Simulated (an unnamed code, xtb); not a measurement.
**Relative energy of two structures of GeHO2P**

Structure a: a singlet given by its coordinates. Structure b: a singlet given by its coordinates. Both are isolated molecules in the gas phase, relaxed with PBE0-D3(BJ)/def2-SVP.

a (Å):

```xyz
5

Ge    1.1057    0.1193   -0.4041
O    -0.7955    0.9018   -0.6327
O     0.7601    1.5519    1.0476
P    -0.6484    1.9353    0.5172
H     0.5445   -1.0240    0.5577
```

Close contacts (Å): Ge1–O2 2.07, Ge1–O3 2.07, O2–P4 1.55, O3–P4 1.55, Ge1–H5 1.60.

b (Å):

```yaml
atoms:
  - { symbol: Ge, position_ang: [0.2369, -0.8092, -1.1430] }
  - { symbol: O, position_ang: [-1.0056, 0.3794, -0.5457] }
  - { symbol: O, position_ang: [0.8660, 0.9624, 1.2151] }
  - { symbol: P, position_ang: [0.3850, 1.3674, -0.3353] }
  - { symbol: H, position_ang: [0.5254, 1.5975, 1.8584] }
```

Close contacts (Å): Ge1–O2 1.82, Ge1–P4 2.33, O2–P4 1.72, O3–P4 1.67, O3–H5 0.97.

Q: Estimate which is lower in electronic energy at CCSD(T)/def2-TZVP, and by roughly how much.

A: The CCSD(T)/def2-TZVP calculation puts structure a lower, by 79.6 kJ/mol.

How the difference moves with the method:

| level | geometry | E(b) − E(a) (kJ/mol) | departure from the last row (kJ/mol) | job, with rough time for the two |
| --- | --- | --- | --- | --- |
| PBE0-D3(BJ)/def2-SVP | PBE0-D3(BJ)/def2-SVP | +44.2 | −35.4 | optimisation, 40 s |
| HF/def2-TZVP | PBE0-D3(BJ)/def2-SVP | +96.5 | +17.0 | part of the CCSD(T) run |
| MP2/def2-TZVP | PBE0-D3(BJ)/def2-SVP | +82.9 | +3.3 | part of the CCSD(T) run |
| CCSD(T)/def2-TZVP | PBE0-D3(BJ)/def2-SVP | +79.6 |  | single point, 2.4 min |

None of the levels shown reverses the order. The largest departure from CCSD(T)/def2-TZVP is that of PBE0-D3(BJ)/def2-SVP, 35.4 kJ/mol. Levels run at GFN2-xTB geometries aren't shown.

With harmonic frequencies from PBE0-D3(BJ)/def2-SVP (ideal gas, rigid rotor, one conformer each, 298.15 K, 1 atm): on the last row, ΔE + ΔZPE = +88.1, ΔH = +88.8, ΔG = +86.9 kJ/mol.

The correlated steps freeze 16 core orbitals; the filled d shell of Ge is correlated, in a basis made for valence electrons. Mirror images aren't counted in ΔG. Codes used: unnamed code; the last row on 1 thread of Arm Neoverse V1 on a shared host.

Timing: 12 timed runs behind this (inputs of 5 atoms), on one thread of Arm Neoverse V1. The machines were shared with other jobs. The unnamed code was a development build.
